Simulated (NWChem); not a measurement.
```csv
,SMILES,formula,geometry optimised at
A,[SiH3][GaH2],GaSiH5,PBE0/def2-SVP
B,O[SiH](F)F,SiH2OF2,PBE0/def2-SVP
C,[Ge]([OH])[F],"GeHOF, singlet",PBE-D3(BJ)/def2-SVP
D,[GeH3][F],GeH3F,PBE0/def2-SVP
```

**Question.** Rank by lowest singlet excitation energy, lowest first, as NWChem gives it at PBE/aug-cc-pVDZ, full TDDFT. Flexible species stand in one conformer each, which need not be the lowest.

**Answer.** A (3.87 eV), C (4.57 eV), D (6.95 eV), B (7.63 eV)
